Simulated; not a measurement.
Reactions of CH6BP, SMILES `CBP`.

Calculated with an electronic-structure code (gas phase, PBE0-D4/def2-TZVP geometries, no zero-point term in ΔE). CBS: MP2 limit from def2 TZ/QZ plus the TZ coupled-cluster correction, frozen cores. This one scheme is used for every species. DFT in def2-TZVPP. For Br, Ge, Se outer-core shells are correlated without core-valence functions, which leaves a few kJ/mol of doubt a bond. Scalar relativity is left out up to krypton. Each species was taken in one conformer, which may not be the lowest. Close contacts that the SMILES don't draw, and that count in the energies: Br···B 2.46 Å in `CBC(Cl)Br`.

| reaction | MP2/CBS(def2) (eV) | r2SCAN-D4 (eV) | PBE0-D4 (eV) |
| --- | --- | --- | --- |
| `CBP` + `F[SiH2]F` → `CB[SiH](F)F` + PH₃ | 0.66 | 0.60 | 0.55 |
| `CBP` + `OB(F)F` → `FB(F)OP` + `BC` | 0.66 | 0.72 | 0.74 |
| `CBP` + `NC[SiH2][AlH2]` → `[AlH2][SiH2]P` + `CBCN` | -0.15 | -0.16 | -0.18 |
| `CBP` + `N=CF` → `F/C=N/P` + `BC` | 0.61 | 0.70 | 0.70 |
| `CBP` + fluoromethane → `CBCF` + PH₃ | 0.30 | 0.27 | 0.28 |
| `CBP` + `[OH][AlH2]` → `[AlH2][O]P` + `BC` | 0.47 | 0.53 | 0.54 |
| `CBP` + `NC1NCO1` → `CB(N)P` + `C1NCO1` | -1.52 | -1.44 | -1.46 |
| `CBP` + `[SiH3]C(Cl)Br` → `CBC(Cl)Br` + `[SiH3]P` | -0.26 | -0.30 | -0.31 |
| `CBP` + `F[CH2][AlH][F]` → `[F][AlH][PH2]` + `CBCF` | -0.52 | -0.53 | -0.54 |
| `CBP` + `C[Se][GeH3]` → `C[Se]P` + `C[BH][GeH3]` | 0.77 | 0.78 | 0.76 |

**Question.** Give the CCSD(T)/CBS values in the same order. (Best estimate.)

**Answer.** Computed: 0.58, 0.64, -0.15, 0.64, 0.27, 0.45, -1.49, -0.25, -0.53, 0.74 eV.

Largest T1 diagnostic: 0.015, for `CBP`.

Wall times of runs on species here (4 to 12 atoms): PBE0-D4/def2-TZVPP single point (27 runs), 0.55 to 4.4 s each; r2SCAN-D4/def2-TZVPP single point (27 runs), 1.1 to 7.5 s each; CCSD(T)/def2-TZVPP single point (27 runs), 1 s to 8.6 min each; PBE0-D4/def2-TZVP vibrational analysis (22 runs), 4.1 s to 3.1 min each. They ran on 2 to 4 threads of various Arm Neoverse and Intel Xeon processors (where recorded). Some hosts were shared with other jobs. The program was a development build.
